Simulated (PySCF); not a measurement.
**[Ra(CN)3]− at several levels of theory**

Computed with PySCF 2.14.0 (density fitting, no spin-orbit coupling) at the geometry relaxed with TPSS:

```xyz
7
[Ra(CN)3]− (singlet)
Ra    0.0000    0.0000    0.0000
C     2.8653    0.0000    0.0000
N     4.0461    0.0000    0.0000
C    -1.4327    2.4814    0.0000
N    -2.0231    3.5040    0.0000
C    -1.4327   -2.4814    0.0000
N    -2.0231   -3.5040    0.0000
```

```tsv
level	basis	state	HOMO (eV)	gap (eV)	charge on Ra1 (e)	dipole about the centre of mass (D)	largest force component (eV/Å)
TPSS	Ra CRENBL with ECP78, C def2-SVP, N def2-SVP	singlet	-3.04	4.25	1.08	0.00	0.00
TPSS	Ra CRENBL with ECP78, C def2-TZVP, N def2-TZVP	singlet	-3.26	4.37	1.42	0.00	0.90
TPSS	Ra cc-pVDZ-X2C, C x2c-SVPall, N x2c-SVPall	singlet	-3.06	4.16	0.84	0.00	0.10
```

Charges are Mulliken's, which hang on the basis. The relaxation used the grid (50, 194), these runs (75, 302) or, all-electron (x2c bases, spin-free X2C Hamiltonian), (99, 590).

**Question.** Order these levels, in the first row's basis, by the HOMO–LUMO gap they give here, smallest first.
A. wB97X
B. TPSSh
C. revPBE
D. BLYP

**Answer.** D (3.88 eV), C (3.93 eV), B (5.07 eV), A (10.15 eV).

**Question.** And their other results?

**Answer.** 
| level | state | HOMO (eV) | gap (eV) | charge on Ra1 (e) | dipole about the centre of mass (D) | largest force component (eV/Å) |
| --- | --- | --- | --- | --- | --- | --- |
| revPBE | singlet | -2.85 | 3.93 | 1.00 | 0.00 | 0.59 |
| BLYP | singlet | -2.79 | 3.88 | 0.91 | 0.00 | 0.28 |
| TPSSh | singlet | -3.66 | 5.07 | 1.13 | 0.00 | 0.56 |
| wB97X | singlet | -6.99 | 10.15 | 1.17 | 0.00 | 1.54 |

In the first row's basis the gap widens with exact exchange: 3.9 to 4.3 eV for BLYP, revPBE, TPSS (none); 5.1 eV for TPSSh (a fixed share); 10.2 eV for wB97X (rising or full at long range).

No frequency check is given that shows the relaxed geometry to be a minimum.

Run times: 7 timed runs behind this (inputs of 7 atoms) needed 3.4 to 35 s of wall time each (median 4.5 s), on 2 threads of AMD EPYC 9R45 (Zen 5). The hosts were shared, so the times are rough.
